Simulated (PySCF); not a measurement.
CuHO, SMILES [OH][Cu], multiplicity 1. Heavy atoms are numbered as in [Cu:1][OH:2]. Hydrogens are named by the atom that carries them.

The structure is a stationary point at r2SCAN-D4/def2-TZVP. The multiplicity is an assumed one; other spin states were not compared.

Computed with PySCF with CAM-B3LYP/def2-TZVPD.

ESP charges are fitted to the potential on shells at 1.4 to 2.0 van der Waals radii. Atomic charges (e), one atom of each kind:

```tsv
atom	IAO	meta-Löwdin	ESP fit
Cu1	0.64	0.63	0.53
O2 (OH)	-0.98	-0.94	-0.83
H on O2	0.34	0.31	0.29
```
